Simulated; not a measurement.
Species: Rf VI. Configuration: [Rn] 5f13.

All-electron calculation, scalar-relativistic Kohn-Sham, exchange-only LDA, spin-polarised, spherical densities, point nucleus; open shells are filled with parallel spins first (spin-orbit coupling, left out, can overturn this in heavy ions). Program: a radial shooting solver on a logarithmic mesh with Libxc functionals.

Energy parts (eV):
| part | energy |
|---|---|
| total | -1047364.62 |
| kinetic | 1321333.29 |
| electron-nucleus | -2729201.90 |
| Hartree | 375797.14 |
| exchange | -15293.15 |

Orbitals (lengths in bohr, moments of r in powers of bohr):
| orbital | occ. | eigenvalue (eV) | <1/r> | <r^2> |
|---|---|---|---|---|
| 1s up | 1 | -158257.6 | 158.2 | 0.0001799 |
| 1s down | 1 | -158257.6 | 158.2 | 0.0001799 |
| 2s up | 1 | -31145.57 | 37.26 | 0.002646 |
| 2s down | 1 | -31145.55 | 37.26 | 0.002646 |
| 2p up | 3 | -24460.84 | 28.35 | 0.002578 |
| 2p down | 3 | -24460.83 | 28.35 | 0.002578 |
| 3s up | 1 | -8201.825 | 13.48 | 0.01707 |
| 3s down | 1 | -8201.639 | 13.48 | 0.01707 |
| 3p up | 3 | -6398.912 | 11.04 | 0.01951 |
| 3p down | 3 | -6398.713 | 11.04 | 0.01951 |
| 3d up | 5 | -5146.561 | 10.07 | 0.01646 |
| 3d down | 5 | -5146.397 | 10.07 | 0.01646 |
| 4s up | 1 | -2276.672 | 5.903 | 0.07694 |
| 4s down | 1 | -2276.533 | 5.903 | 0.07694 |
| 4p up | 3 | -1692.245 | 4.960 | 0.09401 |
| 4p down | 3 | -1692.115 | 4.960 | 0.09400 |
| 4d up | 5 | -1215.297 | 4.464 | 0.1014 |
| 4d down | 5 | -1215.153 | 4.464 | 0.1014 |
| 4f up | 7 | -745.2839 | 4.122 | 0.09413 |
| 4f down | 7 | -745.0864 | 4.122 | 0.09411 |
| 5s up | 1 | -584.5236 | 2.761 | 0.3066 |
| 5s down | 1 | -583.9624 | 2.762 | 0.3065 |
| 5p up | 3 | -394.2372 | 2.308 | 0.4029 |
| 5p down | 3 | -393.5551 | 2.308 | 0.4027 |
| 5d up | 5 | -227.0798 | 1.949 | 0.5345 |
| 5d down | 5 | -226.3349 | 1.950 | 0.5344 |
| 5f up | 7 | -74.0505 | 1.444 | 0.9731 |
| 5f down | 6 | -73.3418 | 1.442 | 0.9777 |
| 6s up | 1 | -133.3064 | 1.197 | 1.396 |
| 6s down | 1 | -132.7152 | 1.196 | 1.400 |
| 6p up | 3 | -86.5944 | 0.9346 | 2.150 |
| 6p down | 3 | -86.1823 | 0.9321 | 2.159 |

The highest occupied level is 5f down at -73.342 eV. Spin moment in Bohr magnetons: 1.

Timing: the run behind this took 0.47 s on one thread (processor not recorded).
